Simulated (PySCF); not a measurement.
PySCF input file for C2H9FOSi2, SMILES O([Si@@H]([SiH2]C)F)C, M06-2X/def2-TZVP. Geometry: B3LYP-D3(BJ)/def2-SVP. The structure was generated by enumeration; whether it is a known compound was not checked. The values are those of a single conformer.

```python
import numpy as np
from pyscf import gto, scf, dft, lo
from pyscf.data import radii
from pyscf.prop.polarizability import rks as pol

mol = gto.M(
    atom='''
    C     2.84185648    0.03026004   -0.01458318
    O     1.47202249   -0.19534394    0.24959978
    Si    0.23174685   -0.06644890   -0.84393396
    F     0.06681243    1.50284277   -1.28408178
    Si   -1.66548083   -0.73951307    0.34433801
    C    -1.68197685    0.19524428    1.98508681
    H     3.16774888   -0.46617468   -0.94772234
    H     3.43486723   -0.37772092    0.81828095
    H     3.05963022    1.10902529   -0.10219417
    H     0.58585836   -0.79008540   -2.10119776
    H    -1.58620764   -2.21561001    0.56719055
    H    -2.89698099   -0.46158540   -0.45483085
    H    -1.77502923    1.27786426    1.80620427
    H    -2.51810041   -0.12597379    2.62537062
    H    -0.73628019    0.01786890    2.52015796
    ''',
    basis='def2-TZVP',
    charge=0,
    spin=0,
    max_memory=1600,
    verbose=4,
)
mf = dft.RKS(mol, xc='m06-2x').density_fit(auxbasis='def2-universal-jkfit')
mf.grids.level = 4
mf.conv_tol = 1e-10
mf.max_cycle = 100
mf.kernel()
mf.analyze()

# [left out here: the lines that compute and print the populations, bond orders, multipoles, ESP charges and polarizability]
```

It prints:

```
PySCF version 2.14.0

[INPUT] verbose = 4
[INPUT] num. atoms = 15
[INPUT] num. electrons = 66
[INPUT] charge = 0
[INPUT] spin (= nelec alpha-beta = 2S) = 0
[INPUT] symmetry False subgroup None
[INPUT] Mole.unit = angstrom
[INPUT] Symbol           X                Y                Z      unit          X                Y                Z       unit  Magmom
[INPUT]  1 C      2.841856480000   0.030260040000  -0.014583180000 AA    5.370330432521   0.057183188118  -0.027558216225 Bohr   0.0
[INPUT]  2 O      1.472022490000  -0.195343940000   0.249599780000 AA    2.781719355300  -0.369146546693   0.471675224952 Bohr   0.0
[INPUT]  3 Si     0.231746850000  -0.066448900000  -0.843933960000 AA    0.437938076731  -0.125570222279  -1.594804051620 Bohr   0.0
[INPUT]  4 F      0.066812430000   1.502842770000  -1.284081780000 AA    0.126257194417   2.839961243583  -2.426562885744 Bohr   0.0
[INPUT]  5 Si    -1.665480830000  -0.739513070000   0.344338010000 AA   -3.147302634413  -1.397477167836   0.650704533178 Bohr   0.0
[INPUT]  6 C     -1.681976850000   0.195244280000   1.985086810000 AA   -3.178475594359   0.368958216588   3.751270404387 Bohr   0.0
[INPUT]  7 H      3.167748880000  -0.466174680000  -0.947722340000 AA    5.986177814598  -0.880942471407  -1.790935664732 Bohr   0.0
[INPUT]  8 H      3.434867230000  -0.377720920000   0.818280950000 AA    6.490958338943  -0.713789090319   1.546326888449 Bohr   0.0
[INPUT]  9 H      3.059630220000   1.109025290000  -0.102194170000 AA    5.781863158243   2.095754063316  -0.193118992827 Bohr   0.0
[INPUT] 10 H      0.585858360000  -0.790085400000  -2.101197760000 AA    1.107111848187  -1.493045021017  -3.970688299950 Bohr   0.0
[INPUT] 11 H     -1.586207640000  -2.215610010000   0.567190550000 AA   -2.997498016293  -4.186896117745   1.071834799941 Bohr   0.0
[INPUT] 12 H     -2.896980990000  -0.461585400000  -0.454830850000 AA   -5.474500659171  -0.872269989098  -0.859505739503 Bohr   0.0
[INPUT] 13 H     -1.775029230000   1.277864260000   1.806204270000 AA   -3.354319107798   2.414813475770   3.413231395320 Bohr   0.0
[INPUT] 14 H     -2.518100410000  -0.125973790000   2.625370620000 AA   -4.758520129055  -0.238055961973   4.961231447280 Bohr   0.0
[INPUT] 15 H     -0.736280190000   0.017868900000   2.520157960000 AA   -1.391367910043   0.033767327147   4.762408335043 Bohr   0.0

nuclear repulsion = 384.985497005493
number of shells = 106
number of NR pGTOs = 382
number of NR cGTOs = 252
basis = def2-TZVP
ecp = {}


[settings echo left out]
init E= -835.972088266269
  HOMO = -0.299880408706535  LUMO = -0.0336907594432362  gap/eV = 7.24339
cycle= 1 E= -835.660216856854  delta_E= 0.312  |g|= 0.749  |ddm|= 2.69
  HOMO = -0.280082429209726  LUMO = 0.0199065991907534  gap/eV = 8.16312
cycle= 2 E= -835.619212797676  delta_E= 0.041  |g|= 0.944  |ddm|= 0.827
  HOMO = -0.335159032220848  LUMO = 0.02119818576012  gap/eV = 9.69697
cycle= 3 E= -835.763729750566  delta_E= -0.145  |g|= 0.0549  |ddm|= 0.471
  HOMO = -0.333011069923934  LUMO = 0.0234728119473422  gap/eV = 9.70042
cycle= 4 E= -835.764139320279  delta_E= -0.00041  |g|= 0.0366  |ddm|= 0.0554
  HOMO = -0.334131663668381  LUMO = 0.0233760187035326  gap/eV = 9.72828
cycle= 5 E= -835.764380631453  delta_E= -0.000241  |g|= 0.00863  |ddm|= 0.0225
  HOMO = -0.334561661783871  LUMO = 0.023276484866131  gap/eV = 9.73727
cycle= 6 E= -835.764392354278  delta_E= -1.17e-05  |g|= 0.00229  |ddm|= 0.00556
  HOMO = -0.334537099732033  LUMO = 0.0232985316263122  gap/eV = 9.73720
cycle= 7 E= -835.764393294454  delta_E= -9.4e-07  |g|= 0.00075  |ddm|= 0.00162
  HOMO = -0.334507172813267  LUMO = 0.0233329908371176  gap/eV = 9.73733
cycle= 8 E= -835.764393438427  delta_E= -1.44e-07  |g|= 0.000121  |ddm|= 0.000571
  HOMO = -0.334533448077089  LUMO = 0.0233169623983811  gap/eV = 9.73761
cycle= 9 E= -835.764393443203  delta_E= -4.78e-09  |g|= 3.58e-05  |ddm|= 0.000161
  HOMO = -0.334529593588821  LUMO = 0.0233198587490672  gap/eV = 9.73758
cycle= 10 E= -835.764393443625  delta_E= -4.22e-10  |g|= 1e-05  |ddm|= 3.85e-05
  HOMO = -0.334529303275806  LUMO = 0.0233199530469039  gap/eV = 9.73757
cycle= 11 E= -835.764393443653  delta_E= -2.8e-11  |g|= 3.4e-06  |ddm|= 9.61e-06
  HOMO = -0.334529793357424  LUMO = 0.0233196835944724  gap/eV = 9.73758
Extra cycle  E= -835.764393443657  delta_E= -3.64e-12  |g|= 3.09e-06  |ddm|= 4.66e-06
converged SCF energy = -835.764393443657
**** SCF Summaries ****
Total Energy =                        -835.764393443656900
Nuclear Repulsion Energy =             384.985497005493187
One-electron Energy =                -1920.980361104567464
Two-electron Energy =                  700.230470655417321
Two-electron Coulomb Energy =          775.312628074383497
DFT Exchange-Correlation Energy =      -75.082157418966133
HOMO-LUMO gap [eV] =                     9.737580254393137
**** MO energy ****
MO #1   energy= -67.0528719653234  occ= 2
MO #2   energy= -67.0002626144542  occ= 2
MO #3   energy= -25.2231338004219  occ= 2
[...]
pop of  2 Si 4f-3         0.00083
pop of  2 Si 4f-2         0.00108
pop of  2 Si 4f-1         0.00085
pop of  2 Si 4f+0         0.00054
pop of  2 Si 4f+1         0.00043
pop of  2 Si 4f+2         0.00150
pop of  2 Si 4f+3         0.00101
pop of  3 F 1s            1.99999
pop of  3 F 2s            1.84816
pop of  3 F 3s            0.00246
pop of  3 F 4s            0.00041
pop of  3 F 5s            0.00006
pop of  3 F 2px           1.93161
pop of  3 F 2py           1.80312
pop of  3 F 2pz           1.92704
pop of  3 F 3px           0.00370
pop of  3 F 3py           0.00082
pop of  3 F 3pz           0.00287
pop of  3 F 4px           0.00041
pop of  3 F 4py           0.00156
pop of  3 F 4pz           0.00048
pop of  3 F 3dxy          0.00170
pop of  3 F 3dyz          0.00207
pop of  3 F 3dz^2         0.00106
pop of  3 F 3dxz          0.00015
pop of  3 F 3dx2-y2       0.00278
pop of  3 F 4dxy          0.00027
pop of  3 F 4dyz          0.00032
pop of  3 F 4dz^2         0.00019
pop of  3 F 4dxz          0.00003
pop of  3 F 4dx2-y2       0.00047
pop of  3 F 4f-3          0.00008
pop of  3 F 4f-2          0.00001
pop of  3 F 4f-1          0.00005
pop of  3 F 4f+0          0.00003
pop of  3 F 4f+1          0.00000
pop of  3 F 4f+2          0.00006
pop of  3 F 4f+3          0.00005
pop of  4 Si 1s           1.99999
pop of  4 Si 2s           1.99969
pop of  4 Si 3s           1.07872
pop of  4 Si 4s           0.00237
pop of  4 Si 5s           0.00027
pop of  4 Si 2px          1.99993
pop of  4 Si 2py          1.99993
pop of  4 Si 2pz          1.99993
pop of  4 Si 3px          0.87574
pop of  4 Si 3py          0.82486
pop of  4 Si 3pz          0.77642
pop of  4 Si 4px          0.00811
pop of  4 Si 4py          0.00740
pop of  4 Si 4pz          0.00687
pop of  4 Si 5px          0.00033
pop of  4 Si 5py          0.00035
pop of  4 Si 5pz          0.00063
pop of  4 Si 6px          0.00001
pop of  4 Si 6py          0.00003
pop of  4 Si 6pz          0.00004
pop of  4 Si 3dxy         0.00335
pop of  4 Si 3dyz         0.00473
pop of  4 Si 3dz^2        0.00367
pop of  4 Si 3dxz         0.01104
pop of  4 Si 3dx2-y2      0.00947
pop of  4 Si 4dxy         0.00042
pop of  4 Si 4dyz         0.00075
pop of  4 Si 4dz^2        0.00128
pop of  4 Si 4dxz         0.00185
pop of  4 Si 4dx2-y2      0.00244
pop of  4 Si 4f-3         0.00064
pop of  4 Si 4f-2         0.00018
pop of  4 Si 4f-1         0.00050
pop of  4 Si 4f+0         0.00038
pop of  4 Si 4f+1         0.00022
pop of  4 Si 4f+2         0.00126
pop of  4 Si 4f+3         0.00018
pop of  5 C 1s            1.99995
pop of  5 C 2s            1.07120
pop of  5 C 3s            0.00128
pop of  5 C 4s            0.00219
pop of  5 C 5s            0.00013
pop of  5 C 2px           1.14019
pop of  5 C 2py           1.15611
pop of  5 C 2pz           1.18955
pop of  5 C 3px           0.00174
pop of  5 C 3py           0.00137
pop of  5 C 3pz           0.00190
pop of  5 C 4px           0.00059
pop of  5 C 4py           0.00035
pop of  5 C 4pz           0.00036
pop of  5 C 3dxy          0.00065
pop of  5 C 3dyz          0.00089
pop of  5 C 3dz^2         0.00060
pop of  5 C 3dxz          0.00049
pop of  5 C 3dx2-y2       0.00104
pop of  5 C 4dxy          0.00008
pop of  5 C 4dyz          0.00014
pop of  5 C 4dz^2         0.00027
pop of  5 C 4dxz          0.00054
pop of  5 C 4dx2-y2       0.00026
pop of  5 C 4f-3          0.00040
pop of  5 C 4f-2          0.00006
pop of  5 C 4f-1          0.00045
pop of  5 C 4f+0          0.00021
pop of  5 C 4f+1          0.00003
pop of  5 C 4f+2          0.00076
pop of  5 C 4f+3          0.00007
pop of  6 H 1s            0.89239
pop of  6 H 2s            0.00416
pop of  6 H 3s            0.00253
pop of  6 H 2px           0.00020
pop of  6 H 2py           0.00027
pop of  6 H 2pz           0.00066
pop of  7 H 1s            0.87037
pop of  7 H 2s            0.00499
pop of  7 H 3s            0.00268
pop of  7 H 2px           0.00027
pop of  7 H 2py           0.00017
pop of  7 H 2pz           0.00056
pop of  8 H 1s            0.88209
pop of  8 H 2s            0.00455
pop of  8 H 3s            0.00267
pop of  8 H 2px           0.00015
pop of  8 H 2py           0.00092
pop of  8 H 2pz           0.00007
pop of  9 H 1s            1.12268
pop of  9 H 2s            0.00375
pop of  9 H 3s            0.00128
pop of  9 H 2px           0.00056
pop of  9 H 2py           0.00117
pop of  9 H 2pz           0.00373
pop of  10 H 1s           1.08135
pop of  10 H 2s           0.00283
pop of  10 H 3s           0.00058
pop of  10 H 2px          0.00004
pop of  10 H 2py          0.00364
pop of  10 H 2pz          0.00017
pop of  11 H 1s           1.08158
pop of  11 H 2s           0.00288
pop of  11 H 3s           0.00057
pop of  11 H 2px          0.00267
pop of  11 H 2py          0.00019
pop of  11 H 2pz          0.00102
pop of  12 H 1s           0.86377
pop of  12 H 2s           0.00388
pop of  12 H 3s           0.00232
pop of  12 H 2px          0.00001
pop of  12 H 2py          0.00062
pop of  12 H 2pz          0.00007
pop of  13 H 1s           0.86543
pop of  13 H 2s           0.00380
pop of  13 H 3s           0.00227
pop of  13 H 2px          0.00033
pop of  13 H 2py          0.00007
pop of  13 H 2pz          0.00029
pop of  14 H 1s           0.86038
pop of  14 H 2s           0.00409
pop of  14 H 3s           0.00238
pop of  14 H 2px          0.00045
pop of  14 H 2py          0.00004
pop of  14 H 2pz          0.00022
 [note: PySCF takes these on meta-Lowdin orbitals]
 ** Mulliken atomic charges  **
charge of    0C =     -0.10247
charge of    1O =     -0.63343
charge of    2Si =      1.05659
charge of    3F =     -0.53202
charge of    4Si =      0.37599
charge of    5C =     -0.57384
charge of    6H =      0.09978
charge of    7H =      0.12096
charge of    8H =      0.10955
charge of    9H =     -0.13317
charge of   10H =     -0.08861
charge of   11H =     -0.08891
charge of   12H =      0.12932
charge of   13H =      0.12782
charge of   14H =      0.13244
Dipole moment(X, Y, Z, Debye):  0.74864, -0.86805,  0.56042
Mulliken charges [-0.2455 -0.3753  0.5901 -0.3554  0.1279 -0.5787  0.1322  0.1394  0.1444
 -0.042  -0.0166 -0.0145  0.1665  0.1581  0.1694] spin [0. 0. 0. 0. 0. 0. 0. 0. 0. 0. 0. 0. 0. 0. 0.]
lowdin charges [-0.3614  0.0468  0.0208 -0.0402  0.1796 -0.4782  0.1062  0.1113  0.1098
 -0.0435 -0.0238 -0.0252  0.1338  0.1293  0.1347] spin [0. 0. 0. 0. 0. 0. 0. 0. 0. 0. 0. 0. 0. 0. 0.]
meta_lowdin charges [-0.1025 -0.6334  1.0566 -0.532   0.376  -0.5738  0.0998  0.121   0.1096
 -0.1332 -0.0886 -0.0889  0.1293  0.1278  0.1324] spin [0. 0. 0. 0. 0. 0. 0. 0. 0. 0. 0. 0. 0. 0. 0.]
IAO charges [-0.186  -0.6662  1.1654 -0.5654  0.4767 -0.7064  0.1259  0.1509  0.137
 -0.1708 -0.1176 -0.1179  0.1577  0.1558  0.1609] spin [0. 0. 0. 0. 0. 0. 0. 0. 0. 0. 0. 0. 0. 0. 0.]
bond order C1-O2: Mayer 0.918, Wiberg (Lowdin) 1.515
bond order C1-Si3: Mayer 0.032, Wiberg (Lowdin) 0.196
bond order O2-Si3: Mayer 1.152, Wiberg (Lowdin) 1.560
bond order Si3-F4: Mayer 1.024, Wiberg (Lowdin) 1.647
bond order Si3-Si5: Mayer 0.939, Wiberg (Lowdin) 1.038
bond order Si5-C6: Mayer 0.974, Wiberg (Lowdin) 1.248
bond order C1-H7: Mayer 0.974, Wiberg (Lowdin) 0.937
bond order C1-H8: Mayer 0.970, Wiberg (Lowdin) 0.941
bond order C1-H9: Mayer 0.970, Wiberg (Lowdin) 0.941
bond order Si3-H10: Mayer 0.934, Wiberg (Lowdin) 0.922
bond order Si5-H11: Mayer 0.954, Wiberg (Lowdin) 0.924
bond order Si5-H12: Mayer 0.961, Wiberg (Lowdin) 0.928
bond order C6-H13: Mayer 0.942, Wiberg (Lowdin) 0.903
bond order C6-H14: Mayer 0.946, Wiberg (Lowdin) 0.905
bond order C6-H15: Mayer 0.940, Wiberg (Lowdin) 0.901
dipole / D [ 0.7486 -0.868   0.5604] traceless quadrupole (Buckingham) / D A [[ 7.3482  0.0508 -2.5284]
 [ 0.0508 -5.6905  3.2855]
 [-2.5284  3.2855 -1.6577]]
ESP charges [-0.401  -0.1908  0.3733 -0.2537  0.3161 -0.5924  0.1563  0.1541  0.1746
 -0.0615 -0.0908 -0.08    0.1761  0.1735  0.1463]
Isotropic polarizability 80.4668414479
Polarizability anisotropy 16.7552473445
 [note: in bohr^3; PySCF takes this from the diagonal elements alone. The off-diagonal ones are not zero in this frame, so the rotation-invariant anisotropy is larger]
```

The run converged.

Cost: roughly 7 core-minutes.
